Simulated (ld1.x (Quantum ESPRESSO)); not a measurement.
# Transferability test, PAW potential for calcium (Ca)

| Item | Value |
| --- | --- |
| Element | calcium (Ca) |
| Generator | ld1.x (Quantum ESPRESSO) 7.5 |
| Type | PAW |
| Functional | LDA (PZ) |
| Relativity | scalar-relativistic |
| Frozen core | [Ne] |
| Valence charge | 10 |
| Reference configuration | 3s2 3p6 3d0 4s1.75 4p0.25 |
| Partial waves | 3s (bound): rcut 1.90, rcutus 2.20 bohr; 4s (bound): rcut 1.90, rcutus 2.20 bohr; 3p (bound): rcut 2.00, rcutus 2.15 bohr; 4p (bound): rcut 2.00, rcutus 2.15 bohr; 3d (bound, empty): rcut 2.40, rcutus 2.60 bohr; 3d channel at 1.45 Ry: rcut 2.40, rcutus 2.60 bohr; 4f channel at -0.1 Ry: rcut 1.16, rcutus 1.24 bohr; 4f channel at 0.55 Ry: rcut 1.16, rcutus 1.24 bohr |
| Local potential | all-electron potential smoothed inside 2.05 bohr (lloc = -1) |
| Core correction | Bessel-smoothed model core inside 0.90 bohr |
| Augmentation charge | BESSEL, radius 1.10 bohr |

Energies are relative to the spin-unpolarised reference configuration 3s2 3p6 3d0 4s1.75 4p0.25; without spin polarisation the order of configurations can differ from experiment. Not all tests gave a result: test run stopped at test 4 of 9 (negative rho).

```
valence configuration  charge  ΔE all-electron (eV)  error AE − PS (meV)
  3s2 3p6 3d0 4s2 4p0       0                -0.610                  0.0
  3s2 3p6 3d0 4s1 4p0      +1                 5.852                 -0.1
  3s2 3p6 3d0 4s0 4p0      +2                17.803                 +0.1
```

Levels in the configuration 3s2 3p6 3d0 4s0 4p0:

```
level  all-electron (eV)  pseudo (eV)
   3s            -62.068      -62.074
   3p            -43.116      -43.123
```

The ghost test of this file was not conclusive.

Time and hardware: the run behind this took 1.2 s on one thread (processor not recorded).
